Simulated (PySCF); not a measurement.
Stretching HgAt

Set-up: PySCF, scalar-relativistic core potentials, basis sets Hg def2-SVP with ECP60, At def2-SVP with ECP60. Energies in eV from Hg + At in their ground configurations at the same level. All curves are PBE0. state 1: ²Σ⁺ (doublet), unpaired electrons σ ↑; state 2: doublet, unpaired electrons π ↑, a second solution, started from another occupation; state 3: quartet, unpaired electrons σ ↑, π ↑↑, a mixture of terms (⟨Lz²⟩ = 2.0), a second solution, started from another occupation.

| R (Å) | state 1 | state 2 | state 3 |
| --- | --- | --- | --- |
| 2.546 | 0.0267 | 2.1418 | 5.4471 |
| 2.664 | -0.2671 | 1.5175 | 5.0704 |
| 2.782 | -0.4077 | 1.0730 | 4.8568 |
| 2.871 | -0.4497 | 0.8244 | 4.7687 |
| 2.960 | -0.4572 | 0.6300 | 4.7235 |
| 3.049 | -0.4426 | 0.4781 | 4.7092 |
| 3.167 | -0.4035 | 0.3259 | 4.7228 |
| 3.315 | -0.3413 | 0.1951 | 4.7718 |
| 3.493 | -0.2656 | 0.0973 | 4.8532 |
| 3.730 | -0.1800 | 0.0285 | 4.9691 |

Question: Put a parabola through the three lowest points of the state 1 curve and estimate Re, k and ωe (reduced mass 103.0 u; 1 eV/Å² = 0.16022 mdyn/Å; ωe = 1302.8·√(k/μ) cm⁻¹).

Answer: Through R = 2.871, 2.96, 3.049 Å the second-order coefficient is 1.40 eV/Å², so Re ≈ 2.946 Å, k ≈ 0.447 mdyn/Å and ωe ≈ 86 cm⁻¹. A polynomial fit of higher order to the unrounded PBE0 energies gives Re = 2.940 Å, k = 0.493 mdyn/Å, ωe = 90.2 cm⁻¹; anharmonicity and rounding make the difference.

The higher-order fit for each curve: state 1: Re = 2.940 Å, ωe = 90.2 cm⁻¹, De = 0.458 eV; state 3: Re = 3.058 Å, ωe = 83.6 cm⁻¹, minimum 4.71 eV above the ground-state fragments. State 2 gave no clean fit.

Spin–orbit coupling is left out, which matters for elements this heavy, above all for dissociation energies. Counting both spins, an empty level lies below a filled one in some of these solutions, because spin and occupation are held. The state is the lowest determinant that a PBE0 search found; another state may lie lower at other levels.
